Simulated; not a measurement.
Two isomers of CH6AlNO: A = `OC[NH][AlH2]`, B = `[CH3][Al]([NH2])[OH]`.

Program: an electronic-structure code. Geometries: PBE0-D4/def2-TZVP. ΔE: electronic, gas phase. CCSD(T)/CBS adds triple-zeta CCSD(T) − MP2 to the extrapolated MP2 energy (def2 sets, frozen cores). DFT in def2-TZVPP. One conformer a species, not always the lowest.

Problem. Which isomer does CCSD(T)/CBS put lower? Give the gap. (An estimate is asked.)

Solution. The program gave: B, by 282.4 kJ/mol.

Problem. Give E(B) − E(A) in kJ/mol with PBE0-D4, MP2/def2-TZVPP, B2PLYP, CCSD(T)/def2-TZVPP, PBE-D4, CCSD/def2-TZVPP, CCSD(T)/def2-SVP. (Estimate.)

Solution. The calculation gave: PBE0-D4 -267.6, MP2/def2-TZVPP -287.7, B2PLYP -279.1, CCSD(T)/def2-TZVPP -274.6, PBE-D4 -262.8, CCSD/def2-TZVPP -275.7, CCSD(T)/def2-SVP -238.0. None reverses the order clearly.

Problem. Does the order hold for the free energy at 298.15 K (harmonic terms from PBE0-D4)? (An estimate is asked.)

Solution. The calculation gave: Yes: G(B) − G(A) = -283.8 kJ/mol, for one conformer each. Modes under 60 cm⁻¹, often nearly free rotors, make the harmonic entropy too high.

Largest T1 diagnostic: 0.012.

In def2-TZVPP, CCSD(T) changes the Hartree–Fock value by −8.1 kJ/mol (the triples alone add +1.1 kJ/mol) and MP2 changes it by −21.2 kJ/mol. From PBE to PBE0 (25 % exact exchange), in def2-TZVPP and without D4, E(B) − E(A) moves by −4.6 kJ/mol.

Wall times of runs on species here (10 atoms): PBE-D4/def2-TZVPP single point (2 runs), 2.7 s each; CCSD(T)/def2-SVP single point (2 runs), 3.5 to 3.6 s each; PBE0-D4/def2-TZVP relaxation (2 runs), 21 to 25 s each; PBE0-D4/def2-TZVP vibrational analysis (2 runs), 2.1 to 2.2 min each. They ran on 2 threads of AMD EPYC 7R32 (where recorded). Some hosts were shared, so the times are rough. The program was a development build.
